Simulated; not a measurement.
`N=[C](F)[Zn][F]` + CH₃OH → `C[O][Zn][F]` + `N=CF`  (ligand exchange at a Zn–C bond)

Gas-phase electronic energies from the program, PBE0-D4/def2-TZVP geometries. CCSD(T)/CBS adds triple-zeta CCSD(T) − MP2 to the extrapolated MP2 energy (def2 sets, frozen cores). This one scheme is used for every species. Functionals use def2-TZVPP. B3LYP here is the variant with VWN-RPA as its local correlation; programs differ in this. HSE06 is defined as in plane-wave codes. Scalar relativity is left out up to krypton. Each species was taken in one conformer, which may not be the lowest.

```
             level  ΔE (kcal/mol)  difference from CCSD(T)/CBS
            PBE-D4           -3.9                          3.6
         revPBE-D4           -3.8                          3.7
           PBE0-D4           -5.1                          2.4
          B3LYP-D4           -6.1                          1.4
        r2SCANh-D4           -6.1                          1.4
        r2SCAN0-D4           -6.5                          1.0
            B2PLYP           -7.2                          0.3
               PBE           -3.9                          3.6
              PBE0           -5.2                          2.3
           r2SCANh           -6.1                          1.4
             HSE06           -5.2                          2.3
       HF/def2-SVP          -12.5                         -5.0
     CCSD/def2-SVP          -10.4                         -2.9
SCS-MP2/def2-TZVPP           -8.5                         -1.0
     HF/def2-QZVPP          -11.2                         -3.7
    CCSD/CBS(def2)           -8.2                         -0.7
       CCSD(T)/CBS           -7.5                            0
```

Largest T1 diagnostic among the species: 0.017.

At CCSD(T), def2-SVP lies −2.1 kcal/mol from the extrapolated value and def2-TZVPP +0.3 kcal/mol. From BLYP to BHLYP (50 % exact exchange), in def2-TZVPP and without D4, ΔE moves by −2.4 kcal/mol. Leaving LDA and LC-ωPBE aside and taking each functional with its dispersion term where it has one, the values, not all of them listed here, spread over 3.8 kcal/mol, from BHLYP-D4 to revPBE-D4.

CCSD(T)/CBS has its own doubt, a few kJ/mol, so smaller differences from it don't rank the levels.

Wall times of runs on species here (5 to 7 atoms): CCSD(T)/def2-SVP single point (2 runs), 0.4 to 0.55 s each on 2 threads; PBE-D4/def2-TZVPP single point (4 runs), 0.8 to 8 s each on 2 to 4 threads; LC-wPBE/def2-TZVPP single point (3 runs), 0.8 to 35 s each on 2 to 4 threads; r2SCANh-D4/def2-TZVPP single point (4 runs), 1.4 to 92 s each on 2 to 4 threads; PBE0-D4/def2-TZVP relaxation (4 runs), 6 s to 6.3 min each on 2 to 4 threads; CCSD(T)/def2-QZVPP single point (2 runs), 87 s to 5.7 min each on 2 threads. They ran on Arm Neoverse V1 or Arm Neoverse V2 (where recorded). Some hosts were shared with other jobs. The program was a development build.
